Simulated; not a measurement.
A made-up structure of CH2OSSi, singlet:

```xyz
6
angstrom
Si -0.0197 -0.6050 0.2363
C 0.3009 1.0093 -0.3638
O 0.1460 -1.3718 1.3084
S -0.1047 -2.2764 -0.1834
H -0.1891 1.1436 -1.2942
H 0.1283 1.7526 0.3720
```

It is relaxed with PBE-D4/def2-SVP and then PBE0-D4/def2-TZVP. Atoms count as bonded within 1.22 times the sum of their covalent radii (H–H: 0.88 Å). The end point is not checked to be a true minimum.

(1) Does its bonding change? (Judge from chemistry; the calculation decides.)

Results:

(1) Computed: No: no bond forms or breaks.

Where it ends: The first stage lowers the energy by 5.67 eV in 12 steps. It ends as CH₂OSSi ([CH2][Si]1[O][S]1):
| atom | x (Å) | y (Å) | z (Å) |
| --- | --- | --- | --- |
| Si1 | 0.0318 | -0.5341 | 0.1152 |
| C2 | 0.0522 | 1.0769 | -0.3501 |
| O3 | 0.1842 | -1.5420 | 1.3986 |
| S4 | -0.1231 | -2.5552 | -0.0789 |
| H5 | -0.1039 | 1.3457 | -1.3856 |
| H6 | 0.2205 | 1.8611 | 0.3760 |

Labels in which every atom is bracketed show which atoms are joined, not bond orders.

For scale, one of the runs: PBE0-D4/def2-TZVP relaxation, 148 basis functions, launched by `dft run in.yaml --threads 2 --pin off --events-out ev --progress --plain --max-ram 4352MiB`. Hardware: 2 CPU threads of an Arm Neoverse V2, shared host. Wall time about 21 s.
